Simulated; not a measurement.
The gradient vanishes at this geometry of [stibine]+ (point group C3v).

```xyz
4

Sb    -0.0015    -0.0064     0.4010
H     -1.0221    -1.2137    -0.1570
H     -0.5414     1.4957    -0.1115
H      1.5649    -0.2756    -0.1325
```
Charge +1, spin multiplicity 2.

**Question.** Minimum or saddle, according to PBE0/def2-TZVP with def2 ECPs, unrestricted?

**Answer.** Minimum. Vibrational wavenumbers (cm⁻¹): 660, 755, 755, 2044, 2102, 2102. No other multiplicity that converged ends lower. At this point <S²> = 0.75. Spin–orbit coupling is left out, which matters for heavy atoms.
